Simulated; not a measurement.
Someone proposes this structure and relaxes it. [Y(OH)2]+, start shape: bent 120.

```xyz
5

Y      0.1758     0.0000    -1.1353
O      2.4564     0.0000     0.1813
H      2.3719     0.0000     1.1477
O     -2.1047     0.0000     0.1813
H     -2.8993     0.0000    -0.3750
```
Charge +1, spin multiplicity 1.

Method: PBE/def2-TZVP with def2 ECPs, restricted as run.

After 12 energy evaluations the energy has fallen by 111.0 kcal/mol and the intended bonds are there, in a shape that is bent, 114°. The end point (C2v): minimum.

Final geometry:
```xyz
5

Y      0.2234     0.0000    -1.1216
O      1.6212     0.0000     0.2338
H      2.0824     0.0000     1.0868
O     -1.5869     0.0000    -0.4049
H     -2.3400     0.0000     0.2060
```

Bonds are judged by distance (1.2 times the sum of covalent radii, 1.32 for bridging hydrogen, 1.5 where pieces are held stiffly; atoms across a flat four-ring of two O, N, S or halogen bridges, and doubly bridged s-block atoms, are not joined).
